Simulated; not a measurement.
`[F][GeH]([Cl])[Br]` + silanol → `[F][GeH]([Cl])[O][SiH3]` + HBr at 600 K and 1 bar (ligand exchange at a Ge–Br bond).

Isolated molecules relaxed with PBE0-D4/def2-TZVP; ΔE leaves out vibrations. CCSD(T)/CBS is the MP2 limit (def2-TZVPP, def2-QZVPP) plus CCSD(T) − MP2 in def2-TZVPP, frozen cores. For Br, Ge outer-core shells are correlated without core-valence functions, which leaves a few kJ/mol of doubt a bond. Scalar relativity is left out up to krypton. One conformer a species, not always the lowest.

```tsv
species	CCSD(T)/CBS energy (Eh)	H − E (kJ/mol)	S (J/(mol·K))
`[F][GeH]([Cl])[Br]`	-5209.72032	77.6	400.1
`O[SiH3]`	-366.69042	135.7	307.9
`[F][GeH]([Cl])[O][SiH3]`	-3002.48481	174.8	492.5
HBr	-2573.91920	33.5	219.1
```

H − E and S are ideal-gas, rigid-rotor, harmonic terms from PBE0-D4/def2-TZVP, for one conformer and one mirror image of each species. 1 Eh = 2625.50 kJ/mol, R = 8.31446 J/(mol·K).

**Question.** By hand: ΔE, ΔH, ΔS and ΔG.

**Answer.** ΔE = (-3002.48481) + (-2573.91920) − (-5209.72032) − (-366.69042) = 0.00673 Eh = 17.7 kJ/mol. Δ(H − E) = 174.8 + 33.5 − 77.6 − 135.7 = -5.0, so ΔH = 12.7 kJ/mol. ΔS = 492.5 + 219.1 − 400.1 − 307.9 = 3.6 J/(mol·K). ΔG = 12.7 − 600 × (3.6)/1000 = 10.5 kJ/mol.

**Question.** By hand: the equilibrium constant, and the temperature at which ΔG would vanish if ΔH and ΔS stayed fixed.

**Answer.** log₁₀ K = −ΔG/(RT ln 10) = -0.9. ΔG = 0 at ΔH/ΔS = 3528 K, far beyond where these terms or the molecules hold.

The number of gas molecules stays the same, so ΔS is small and ΔH decides. A doubt of 5 kJ/mol in ΔE shifts log₁₀ K by 0.4 here. Other conformers and mirror images would add mixing entropy, several J/(mol·K) or more a flexible species. Modes under 60 cm⁻¹, often nearly free rotors, make the harmonic entropy too high. These are equilibria of isolated gas molecules and say nothing of rates. Largest T1 diagnostic: 0.012 (customary marks: 0.02 for closed shells, 0.045 for open ones).

Wall times of runs on species here (2 to 9 atoms): PBE0-D4/def2-TZVPP single point (4 runs), 0.5 to 3.9 s each on 2 to 4 threads; CCSD(T)/def2-QZVPP single point, 6.5 s on 2 threads; MP2/def2-QZVPP single point (3 runs), 4.3 to 23 s each on 2 to 4 threads; PBE0-D4/def2-TZVP relaxation (4 runs), 2.5 to 32 s each on 2 to 4 threads; CCSD(T)/def2-TZVPP single point (4 runs), 0.89 s to 3.9 min each on 2 to 4 threads; PBE0-D4/def2-TZVP vibrational analysis (4 runs), 3.5 s to 2.5 min each on 2 to 4 threads. They ran on various AMD EPYC and Arm Neoverse processors (where recorded). Some hosts were shared, and the program was a development build.
